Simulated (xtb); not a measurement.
Species: H5GeNSi, SMILES `[NH2][Ge][SiH3]` (charge 0, multiplicity 1).

Give a relaxed geometry from xtb 6.7.1 with GFN2-xTB.

This is not unique; one that fits is the end point of this relaxation (other conformers can exist; outside a Z-matrix the atoms follow the SMILES, hydrogens last).
Bond lengths (Å): N1–Ge2 1.806, N1–H4 1.009, N1–H5 1.010, Ge2–Si3 2.428, Si3–H6 1.473, Si3–H7 1.473, Si3–H8 1.474. Bond angles (°): Ge2–N1–H4 128.8, Ge2–N1–H5 122.3, H4–N1–H5 109.0, N1–Ge2–Si3 95.0, Ge2–Si3–H6 113.4, Ge2–Si3–H7 113.4, Ge2–Si3–H8 116.4, H6–Si3–H7 104.0, H6–Si3–H8 104.1, H7–Si3–H8 104.2.
